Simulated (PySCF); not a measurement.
Si(H)(F)(Cl)(OMe) (CH4ClFOSi), SMILES CO[SiH](F)Cl. Atoms are numbered in the order given.

```xyz
9

Si     0.0754     0.1513     0.4500
F     -0.0078     1.7388     0.1421
Cl     1.8596    -0.5637    -0.2523
O     -1.1141    -0.6265    -0.3625
C     -2.5035    -0.3707    -0.2622
H     -0.0143    -0.0139     1.9134
H     -2.7472     0.6554    -0.5867
H     -2.8703    -0.5101     0.7709
H     -3.0326    -1.0801    -0.9150
```

The structure is a stationary point at B3LYP-D3(BJ)/def2-SVP. The structure was generated by enumeration, and PubChem lists no compound with its InChIKey, so it may never have been made. The values are those of a single conformer.

Two levels are set side by side: PBE/pcSseg-1 (PySCF) and KT2/pcSseg-1 (PySCF). GIAO shifts against CFCl3 (¹⁹F), H2O (¹⁷O), HCl (³⁵Cl), TMS (²⁹Si), TMS (¹H), TMS (¹³C) at the same level; non-relativistic, no solvent, atoms listed together averaged. Without spin–orbit terms, shifts of atoms bonded to Cl or Br come out too high at both levels. Differences are taken from unrounded values.

| quantity | KT2 | PBE | PBE minus KT2 |
|---|---|---|---|
| δ(²⁹Si) of Si1 (ppm) | -23.3 | -26.2 | -3.0 |
| δ(¹⁹F) of F2 (ppm) | -156.8 | -150.6 | 6.2 |
| δ(³⁵Cl) of Cl3 (ppm) | 89.0 | 88.8 | -0.1 |
| δ(¹⁷O) of O4 (ppm) | 64.8 | 68.1 | 3.3 |
| δ(¹³C) of C5 (ppm) | 56.3 | 56.9 | 0.6 |
| δ(¹H) of H6 (ppm) | 5.58 | 5.62 | 0.04 |

Rough cost on one machine, each run with all the roots and properties that it gave: KT2 against PBE within a factor of 2.
